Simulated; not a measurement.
Values are calculated unless marked as measured or tabulated.
The molybdenum ion Mo+, 41 electrons, occupied as [Kr] 4d5. Level of theory: scalar-relativistic Kohn-Sham, PBE, spin-polarised, spherical densities, point nucleus; open shells are filled with parallel spins first (spin-orbit coupling, left out, can overturn this in heavy ions) (a radial shooting solver on a logarithmic mesh with Libxc functionals).

Unscreened Slater integrals over Kohn-Sham orbitals (hartree). They are taken over the spin-up orbitals.

integral      value
F0(4d,4d)   0.48930
F2(4d,4d)   0.23955
F4(4d,4d)   0.15432
F0(4d,4p)   0.57560
F2(4d,4p)   0.26984
G1(4d,4p)   0.32965
G3(4d,4p)   0.19922
F0(4d,4s)   0.59448
G2(4d,4s)   0.22976
F0(4d,3d)   0.67554
F2(4d,3d)   0.10808
F4(4d,3d)  0.044878
G0(4d,3d)  0.033627
G2(4d,3d)  0.037480
G4(4d,3d)  0.028109
F0(4p,4p)   0.72417
F2(4p,4p)   0.37997
F0(4p,4s)   0.76247
G1(4p,4s)   0.51555
F0(4p,3d)   0.94120
F2(4p,3d)   0.21279
G1(4p,3d)  0.067686
G3(4p,3d)  0.065204
F0(4s,4s)   0.80827
F0(4s,3d)    1.0317
G2(4s,3d)  0.083393
F0(3d,3d)    2.1937
F2(3d,3d)    1.0801
F4(3d,3d)   0.68609

Derived for the open shells (J is the average intra-shell exchange parameter used in DFT+U). 4d: Racah B = F2/49 - 5 F4/441 = 0.003139 hartree, C = 35 F4/441 = 0.01225 hartree, C/B = 3.90, F4/F2 = 0.644, J = (F2 + F4)/14 = 0.02813 hartree.

Run time: the calculation behind this took 0.29 s of wall time on one thread of Intel Xeon Platinum 8259CL. The host was shared, so the time is rough.
